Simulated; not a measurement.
Polarisabilities and homonuclear dispersion coefficients (atomic units). All-electron calculation, scalar-relativistic Kohn-Sham, LB94 model potential, spin-unpolarised, spherical densities, finite nucleus; Fermi nuclear charge, rms radius of each element as measured or else 0.836 A^(1/3) + 0.57 fm. Program: a radial shooting solver on a logarithmic mesh with Libxc functionals. Response by self-consistent Sternheimer equations with the Hartree and adiabatic LDA kernel, the relativistic mass of each level held fixed and spin-orbit coupling left out. For heavy and open-shell atoms this level of theory can miss by tens of per cent. "Uncoupled" leaves out the induced potential. Quadrupole and octupole values are given only where no p, d or f shell is open.

species       configuration  alpha1 (bohr^3)  alpha1, uncoupled  alpha2 (bohr^5)  alpha3 (bohr^7)     C6      C8  recommended alpha1
Pm+            [Xe] 4f5 6s1            59.17              94.13                -                -  492.8       -                   -
Hg+      [Xe] 4f14 5d10 6s1            15.77              29.13            76.12            654.3  117.6    2693                   -
Nd+            [Xe] 4f4 6s1            62.34              100.0                -                -  531.5       -                   -
Yb            [Xe] 4f14 6s2            96.49              170.3             1792            31100   1166  103000           139 +/- 6
Mn             [Ar] 3d5 4s2            49.69              90.81                -                -  413.3       -            68 +/- 9

Recommended values: Schwerdtfeger and Nagle, table of static dipole polarisabilities (2023 update), measured or computed.

Beside tabulated values, note that spin-unpolarised runs miss the spin-polarisation part of the exchange energy of open shells.

Cost: 5 timed runs behind this needed 0.46 to 1 s of wall time each (median 0.91 s), on one thread (processor not recorded).
